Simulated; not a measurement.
Basis sets compared for [RuCp(mesitylene)]+ (C14H17Ru⁺). Charge 1, multiplicity 1. Geometry r2SCAN-D4/def2-SVP. The program on 2 threads of AMD EPYC 7R13 on a shared host and a share (18 GiB) of an NVIDIA H100 80GB HBM3; times are rough, and most runs start from earlier orbitals.

```xyz
32

C    -0.3051   -2.5550    0.6398
C    -0.2527   -1.8437    1.8841
C     1.0707   -1.3151    2.0351
C     1.8347   -1.6946    0.8838
C     0.9836   -2.4628    0.0222
C     2.4532    1.9226   -0.4870
C     1.0347    1.4400   -0.5154
C     0.5427    0.6676   -1.6101
C    -0.8031    0.1957   -1.6552
C    -1.2962   -0.6217   -2.8103
C    -1.6616    0.5048   -0.5579
C    -1.2130    1.2749    0.5568
C    -2.1312    1.5865    1.6994
C     0.1415    1.7258    0.5609
Ru    0.1526   -0.4532    0.2489
H    -1.1735   -3.0777    0.2368
H    -1.0730   -1.7321    2.5942
H     1.4332   -0.7274    2.8794
H     2.8813   -1.4493    0.6991
H     1.2694   -2.9030   -0.9340
H     2.8318    2.0021    0.5416
H     3.1165    1.2613   -1.0616
H     2.5081    2.9263   -0.9407
H     1.2315    0.3845   -2.4117
H    -2.0673   -1.3391   -2.4965
H    -0.4771   -1.1685   -3.2973
H    -1.7484    0.0443   -3.5643
H    -2.6763    0.0956   -0.5465
H    -2.9100    0.8197    1.8125
H    -1.5805    1.6790    2.6459
H    -2.6357    2.5492    1.5122
H     0.5193    2.2633    1.4358
```

In the def2 sets Ru takes a core potential; there is no spin–orbit coupling. Single mean-field runs in def2-TZVP are fitted with def2-universal-jkfit.

| level | functions | energy (Eh) | HOMO (eV) | LUMO (eV) | wall time |
| --- | --- | --- | --- | --- | --- |
| PBE-D4/def2-SVP | 312 | -637.4666 | -9.46 | -5.50 | 2.4 s |
| PBE0-D4/def2-SVP | 312 | -637.4935 | -10.98 | -4.39 | 2.4 s |

Question: Estimate the rows for PBE-D4/def2-TZVP (with forces), PBE0-D4/def2-TZVP.

Answer: 
| level | functions | energy (Eh) | HOMO (eV) | LUMO (eV) | wall time |
| --- | --- | --- | --- | --- | --- |
| PBE-D4/def2-TZVP (with forces) | 576 | -638.0662 | -9.41 | -5.49 | 4.4 s |
| PBE0-D4/def2-TZVP | 576 | -638.0859 | -10.88 | -4.36 | 2.9 s |
